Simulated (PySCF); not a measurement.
Isomers of C4H14GeN2, from PBE0-D3(BJ)/def2-SVP geometry optimisation, gas phase (PySCF). One conformer each, no zero-point energy, no frequencies.

Problem. Which is lower in electronic energy at this level?
A. Ge(NMe2)2H2 (`[H][Ge]([H])([N](C)C)[N](C)C`): A = 2489, B = 1179, C = 1164 MHz, dipole 0.80 D
B. GeH2(NHEt)2 (`[H][Ge]([H])([NH]CC)[NH]CC`): A = 6719, B = 717.7, C = 698.0 MHz, dipole 0.36 D

Solution. B. That is `CC[NH][GeH2][NH]CC` (GeH2(NHEt)2), 13.4 kcal/mol below the other.

```json
{"SMILES": "[H][Ge]([H])([NH]CC)[NH]CC", "mapped SMILES": "–", "E (Eh)": "-2346.33940", "relative (kcal/mol)": "0.0", "relative (kJ/mol)": "0.0", "dipole (D)": "0.36"}
{"SMILES": "[H][Ge]([H])([N](C)C)[N](C)C", "mapped SMILES": "–", "E (Eh)": "-2346.31812", "relative (kcal/mol)": "13.4", "relative (kJ/mol)": "55.9", "dipole (D)": "0.80"}
```

Of two timed runs behind this (PBE0-D3(BJ)/def2-SVP geometry optimisation; inputs of 21 atoms), the shorter took 93 s of wall time and the longer 4.4 min, on 2 threads of AMD EPYC 7B13 or Intel Xeon at 2.5 GHz. The hosts were shared with other jobs, which can slow a run.
